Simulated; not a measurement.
Values are calculated unless marked as measured or tabulated.
The americium ion Am33+, 62 electrons, occupied as [Kr] 4d10 4f14 5s2.

Code: a radial shooting solver on a logarithmic mesh with Libxc functionals. Model: Dirac Kohn-Sham, exchange-only PBE, spin-unpolarised, spherical densities, finite nucleus; Fermi nuclear charge, rms radius 5.9048 fm.

Energy parts (hartree):
part                   energy
total             -29986.6796
kinetic            37428.8075
electron-nucleus  -75653.9590
Hartree             8702.9078
exchange            -464.4358

Orbitals (lengths in bohr, moments of r in powers of bohr; r(max) is where P^2 peaks):
orbital  occ.  eigenvalue (hartree)      <r>    r(max)       <r^4>
1s1/2       2             -4634.517  0.01302  0.007664   1.652e-07
2s1/2       2             -906.4253  0.05378   0.04621  0.00002200
2p1/2       2             -877.5341  0.04331   0.03265  0.00001242
2p3/2       4             -712.2163  0.05395   0.04197  0.00002477
3s1/2       2             -257.9281   0.1400    0.1305   0.0007767
3p1/2       2             -244.5409   0.1312    0.1205   0.0006524
3p3/2       4             -205.9902   0.1502    0.1389    0.001076
3d3/2       4             -184.6757   0.1291    0.1064   0.0006728
3d5/2       6             -176.9729   0.1347    0.1113   0.0007749
4s1/2       2             -92.50117   0.3012    0.2889     0.01496
4p1/2       2             -86.34076   0.2983    0.2841     0.01495
4p3/2       4             -75.88310   0.3337    0.3187     0.02299
4d3/2       4             -66.04154   0.3272    0.3051     0.02290
4d5/2       6             -64.10160   0.3373    0.3148     0.02564
4f5/2       6             -51.18904   0.3185    0.2635     0.02308
4f7/2       8             -50.65129   0.3231    0.2676     0.02427
5s1/2       2             -44.71208   0.5757    0.5703      0.1846
5p1/2       0             -42.03039   0.5856    0.5787      0.2008
5p3/2       0             -38.63328   0.6369    0.6346      0.2784
6s1/2       0             -26.75985   0.9416    0.9794       1.284

The highest occupied level is 5s1/2 at -1216.7 eV. The electron density at the nucleus is 7.885e+06 e/bohr^3. Summed over all electrons, <r^2> = 5.016 bohr^2, which gives a Langevin (diamagnetic) susceptibility term of -3.97 x 10^-6 cm^3/mol. For comparison, the ionisation energy in NIST's Atomic Spectra Database is 1240 eV (theoretical). In exact Kohn-Sham theory the highest level is minus the ionisation energy; the functional's error, spin-orbit coupling or QED terms that a run lacks, the filling of open shells and the uncertainty of a tabulated value can all part the two.

The run behind this took 0.13 s (wall time) on one thread (processor not recorded).
